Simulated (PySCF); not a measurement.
C4H9KO, charge +1, doublet, at a GFN2-xTB geometry of the parent state (such geometries of metal compounds can be far from the true shape) (a state made from the parent by changing its charge; the spin is typed, not shown lowest).

Here is a job for PySCF.
```python
from pyscf import gto, scf, dft

mol = gto.M(
    atom='''
K     1.421510    1.484991    0.735723
O    -0.312616    0.241030    0.766448
C    -0.616129   -0.600759   -0.248753
C     0.484044   -1.664851   -0.477299
C    -1.930818   -1.353731    0.085440
C    -0.835642    0.147465   -1.585497
H     0.195662   -2.369929   -1.252706
H     0.651502   -2.206419    0.450486
H     1.419720   -1.176156   -0.772860
H    -1.795003   -1.903156    1.011777
H    -2.205607   -2.040633   -0.710671
H    -2.724089   -0.627248    0.231583
H     0.090924    0.648671   -1.888708
H    -1.609560    0.898684   -1.448227
H    -1.140037   -0.535621   -2.374351
''',
    basis='3-21g',
    charge=1,
    spin=1,
    verbose=4,
)

mf = dft.UKS(mol)
mf.xc = 'blyp'
mf.kernel()
```

What does this run give for the total energy, nuclear repulsion energy, <S^2>, Mulliken (on the basis functions themselves) charges in atom order?


```json
{
 "total_energy": "-828.3460 Eh",
 "nuclear_repulsion_energy": "317.4435 Eh",
 "<S^2>": "0.752",
 "Mulliken (on the basis functions themselves) charges in atom order": "K1 0.84, O2 -0.39, C3 0.09, C4 -0.52, C5 -0.50, C6 -0.52, H7 0.23, H8 0.23, H9 0.18, H10 0.24, H11 0.24, H12 0.24, H13 0.18, H14 0.23, H15 0.23"
}
```

These values belong to the state on which the SCF converged, which isn't shown to be the lowest.

Roughly what does it cost on one core?

very roughly 11 core-seconds.
